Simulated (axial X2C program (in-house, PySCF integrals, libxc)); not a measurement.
Results of a calculation; reference values are marked as such.
**DbS: input and output**

Program: an in-house relativistic program for diatomic molecules.

Input:
```json
{"zs": [105, 16], "q": 0, "bas": ["dyall-cv3z", "dyall-av3z"], "levels": ["PBE0", "HF", "r2SCAN0", "BLYP", "BP86"], "cc": true, "r0": 2.3, "thr": -2.0, "nmax": 140}
```
```bash
python so2c.py task.json out
```

Keys: zs atomic numbers; q charge; bas basis sets; levels methods; cc coupled cluster on or off; r0 starting distance in Å; thr threshold in hartree for freezing inner shells (an s shell follows its p shell); nmax most natural virtual spinors. HF also brings MP2.

Output of the HF step, 2c, at R = 2.177 Å for the state Ω = 3/2. It starts from PBE0 orbitals of this distance.

```
two-component X2C + atomic mean field  HF
basis functions 284  fitting functions 1271  grid points 5079
iter        total energy     max residual
   1     -40029.587664491     2.24e+00
   2     -40029.646295714     1.51e-02
   3     -40029.649846198     5.43e-03
   4     -40029.652081096     4.00e-03
   5     -40029.653773980     4.06e-03
   6     -40029.655215878     4.16e-03
   7     -40029.657060328     4.21e-03
   8     -40029.661732871     3.89e-03
   9     -40029.667186261     1.53e-03
  10     -40029.666085162     2.55e-03
  11     -40029.667655568     8.65e-04
  12     -40029.667785640     6.70e-04
  13     -40029.667854771     5.89e-04
  14     -40029.667883073     5.60e-04
  15     -40029.667901509     4.07e-04
  16     -40029.667918720     1.54e-04
  17     -40029.667920694     6.49e-05
  18     -40029.667921013     3.96e-05
  19     -40029.667921178     2.06e-05
  20     -40029.667921259     1.13e-05
  21     -40029.667921287     6.31e-06
  22     -40029.667921299     2.51e-06
  23     -40029.667921301     1.23e-06
converged
one-electron -54822.56821633  Coulomb 15077.66909600  exact exchange -643.83945044  xc functional 0.00000000  nuclear repulsion 408.36826566  atomic mean-field constant -49.29761619
```
Energies are in hartree; totals compare only within one Hamiltonian and basis. Where the energy jumps back up, the SCF was restarted by another method. The determinant is spin-polarised beyond a pure state at some levels (its spin-free form has ⟨S²⟩ too high), which makes Re and μ there less reliable.

Timing: the run behind this (2 atoms in its input) needed 24 s (wall time) on 2 threads of Arm Neoverse V1. The host was shared, so the time is rough.
